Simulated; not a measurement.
Cost and result up the ladder for Ge(iPr)Me3 (C₆H₁₆Ge) (23 atoms). Charge 0, multiplicity 1. Geometry: PBE-D4/def2-SVP.

```
atom   x (Å)   y (Å)   z (Å)
  C1   0.736   0.897  -0.585
  C2   1.965   1.105   0.307
  C3  -0.121   2.165  -0.685
  C4  -1.075  -0.310   1.824
  C5   0.789  -2.278   0.081
  C6  -1.839  -0.964  -1.238
 Ge7  -0.348  -0.665   0.022
  H8   1.083   0.624  -1.608
  H9   2.616   0.208   0.343
 H10   1.672   1.343   1.353
 H11   2.589   1.952  -0.052
 H12   0.471   3.027  -1.065
 H13  -0.988   2.035  -1.366
 H14  -0.522   2.463   0.307
 H15  -1.674  -1.173   2.175
 H16  -1.729   0.585   1.817
 H17  -0.258  -0.138   2.553
 H18   1.252  -2.468  -0.908
 H19   0.187  -3.166   0.358
 H20   1.600  -2.164   0.828
 H21  -2.423  -1.858  -0.942
 H22  -1.457  -1.125  -2.266
 H23  -2.526  -0.094  -1.254
```

The program on 4 threads of Arm Neoverse V1 on a shared host. Times are rough, and most runs start from the orbitals of an earlier one. PBE0-D4/def2-TZVP serves as the yardstick here, not as an exact answer. Differences are given only for rows in sets of like size (and for xTB, whose basis is part of the method), since another set adds its own error. Binding counts from free atoms at the same level (C triplet, Ge triplet, H doublet; other spins of the atoms weren't run), without zero-point energy or a counterpoise term.

Correlated methods freeze 15 core orbitals; core or outer-core shells of Ge are correlated, in sets that lack core-valence functions.

Correlated methods converge slowly with the basis.

```tsv
level	functions	wall time	binding energy per atom (eV)	difference from PBE0-D4/def2-TZVP (eV)
HF/STO-3G	64	0.45 s	3.90	–
PBE-D4/def2-SVP	196	3.3 s	4.01	–
PBE0-D4/def2-SVP	196	6 s	3.98	–
BLYP-D4/def2-TZVP	330	7 s	3.90	-0.05
revPBE-D4/def2-TZVP	330	7 s	3.91	-0.04
PBE-D4/def2-TZVP (with forces)	330	8 s	3.98	0.03
r2SCAN-D4/def2-TZVP	330	13 s	3.94	-0.01
PBE0-D4/def2-TZVP	330	14 s	3.95	0.00
MP2/def2-TZVP	330	16 s	3.83	-0.11
B97M-V/def2-TZVP	330	28 s	3.93	-0.02
```
